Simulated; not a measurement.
Problem. U+, 91 electrons, occupied as [Rn] 5f3 6d2 (not the ground configuration). Calculated with a radial shooting solver on a logarithmic mesh with Libxc functionals: Dirac Kohn-Sham, PBE, spin-unpolarised, spherical densities, finite nucleus; open shells fill j = l - 1/2 first; Fermi nuclear charge, rms radius 5.8571 fm. Some entries of the table are withheld. Estimate them.

| orbital | occ. | eigenvalue (hartree) | <r^2> (bohr^2) |
|---|---|---|---|
| 1s1/2 | 2 | -4250.049 | 0.0002621 |
| 2s1/2 | 2 | -793.9375 | 0.003861 |
| 2p1/2 | 2 | -766.4067 | 0.002657 |
| 2p3/2 | 4 | -625.7786 | 0.003822 |
| 3s1/2 | 2 | -200.5291 | 0.02497 |
| 3p1/2 | 2 | (1) | 0.02241 |
| 3p3/2 | 4 | (2) | 0.02853 |
| 3d3/2 | 4 | (3) | 0.02141 |
| 3d5/2 | 6 | (4) | 0.02304 |
| 4s1/2 | 2 | -51.20057 | 0.1158 |
| 4p1/2 | 2 | (5) | 0.1155 |
| 4p3/2 | 4 | (6) | 0.1430 |
| 4d3/2 | 4 | -27.73366 | 0.1425 |
| 4d5/2 | 6 | -26.17970 | 0.1513 |
| 4f5/2 | 6 | (7) | 0.1453 |
| 4f7/2 | 8 | (8) | 0.1496 |
| 5s1/2 | 2 | -11.48386 | 0.4992 |
| 5p1/2 | 2 | -9.24327 | 0.5426 |
| 5p3/2 | 4 | -7.24833 | 0.6725 |
| 5d3/2 | 4 | -3.95183 | 0.8564 |
| 5d5/2 | 6 | -3.65589 | 0.9130 |
| 6s1/2 | 2 | -1.90684 | 2.446 |
| 6p1/2 | 2 | -1.26339 | 3.093 |
| 6p3/2 | 4 | -0.94242 | 4.070 |
| 5f5/2 | 3 | -0.29784 | 2.797 |
| 5f7/2 | 0 | -0.26782 | 3.034 |
| 6d3/2 | 2 | -0.26589 | 10.47 |
| 6d5/2 | 0 | -0.24626 | 11.63 |

Solution. 
(1) 3p1/2 eigenvalue (hartree): -187.8228
(2) 3p3/2 eigenvalue (hartree): -155.4241
(3) 3d3/2 eigenvalue (hartree): -134.9896
(4) 3d5/2 eigenvalue (hartree): -128.4137
(5) 4p1/2 eigenvalue (hartree): -45.43896
(6) 4p3/2 eigenvalue (hartree): -36.99336
(7) 4f5/2 eigenvalue (hartree): -14.01421
(8) 4f7/2 eigenvalue (hartree): -13.60945

Run time: the run behind this took 0.28 s on one thread of Arm Neoverse N1. The host was shared with other jobs.
